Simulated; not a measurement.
`B/C=C(\F)[SiH3]` + `[CH3][Al]([CH3])[NH2]` → `B[NH][Al]([CH3])[CH3]` + `C=C(F)[SiH3]`  (ligand exchange at a B–C bond)

Program: an electronic-structure code. Geometries: PBE0-D4/def2-TZVP. ΔE: electronic, gas phase. CBS: MP2 limit from def2 TZ/QZ plus the TZ coupled-cluster correction, frozen cores. Functionals use def2-TZVPP. One conformer a species, not always the lowest.

| species | r2SCAN energy (Eh) |
| --- | --- |
| `B/C=C(\F)[SiH3]` | -493.90645 |
| `[CH3][Al]([CH3])[NH2]` | -378.21976 |
| `B[NH][Al]([CH3])[CH3]` | -403.68240 |
| `C=C(F)[SiH3]` | -468.48236 |

Work out ΔE.

ΔE = (-403.68240) + (-468.48236) − (-493.90645) − (-378.21976) = -0.03855 Eh = -101.2 kJ/mol. CCSD(T)/CBS gives -105.2 kJ/mol.

Largest T1 diagnostic among the species: 0.013.

Wall times of runs on species here: PBE0-D4/def2-TZVP vibrational analysis (2 runs), 94 s to 1.9 min each. They ran on 2 to 4 threads of Arm Neoverse V1 or Arm Neoverse V2. Shared hosts; development build.
